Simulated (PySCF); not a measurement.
Unrelated species, one level of theory. Method used: PySCF 2.14.0, density-fitted response routines, TDDFT PBE0/def2-SVPD, vertical, gas phase, core orbitals frozen in the response. Geometries: GFN2-xTB; one conformer of each isolated species. Triplets are in the Tamm–Dancoff approximation.

Problem. Rank by computed HOMO–LUMO gap, lowest first.
A. `CS[Si@@H](O)C#N`
B. `CO[Si](N)(N)[SiH3]`
C. `CC(C)C1=NSC=N1`
D. `C=C(C)C(Cl)(Cl)Cl`
E. `Cc1pcpcp1`

Solution. E (4.84 eV), A (6.20 eV), C (6.51 eV), D (7.04 eV), B (7.73 eV).

```csv
SMILES,gap (eV),LUMO (eV),T1 (eV),S1 (eV),f (S1),S1 mainly
Cc1pcpcp1,4.84,-2.49,2.64,3.59,0.000,H-1→L+1 (49%)
CS[Si@@H](O)C#N,6.20,-1.28,4.63,4.85,0.002,H→L (98%)
CC(C)c1ncsn1,6.51,-1.25,4.03,5.21,0.001,H-1→L (99%)
C=C(C)C(Cl)(Cl)Cl,7.04,-1.11,4.13,6.09,0.000,H→L+1 (94%)
CO[Si](N)(N)[SiH3],7.73,0.35,5.99,6.48,0.043,H→L (81%)
```

H and L stand for HOMO and LUMO.

- `Cc1pcpcp1`: Löwdin shares by element: HOMO (one of a set within 0.03 eV) carbon 36% or more, phosphorus 30% or more (atoms not listed hold the other 34%); LUMO phosphorus 43% or more, carbon 36% or more (atoms not listed hold the other 22%).
- `CS[Si@@H](O)C#N`: Löwdin shares by element: HOMO sulfur 72%, carbon 11% or more, silicon 8%; LUMO silicon 23%, carbon 18% or more, sulfur 18%, nitrogen 16% (atoms not listed hold the other 24%).
- `CC(C)c1ncsn1`: Löwdin shares by element: HOMO sulfur 35%, carbon 30% or more, nitrogen 17% or more (atoms not listed hold the other 18%); LUMO nitrogen 32%, carbon 28% or more, sulfur 24% (atoms not listed hold the other 15%).
- `C=C(C)C(Cl)(Cl)Cl`: Löwdin shares by element: HOMO carbon 75% or more, chlorine 6% or more (atoms not listed hold the other 19%); LUMO carbon 59% or more, chlorine 14% or more (atoms not listed hold the other 27%).
- `CO[Si](N)(N)[SiH3]`: Löwdin shares by element: HOMO nitrogen 68%, silicon 12% (atoms not listed hold the other 20%); LUMO silicon 39%, hydrogen 10% or more, nitrogen 8% or more (atoms not listed hold the other 44%).

Without π bonds the low states may be Rydberg-like; a valence basis with one diffuse set may place them up to an eV too high.

Timing: 5 timed runs behind this (TDDFT PBE0/def2-SVPD; inputs of 11 to 16 atoms) took 33 to 85 s of wall time each (median 47 s), on one thread of various Arm Neoverse and Intel Xeon processors (where recorded). Some hosts were shared with other jobs, which can slow a run.
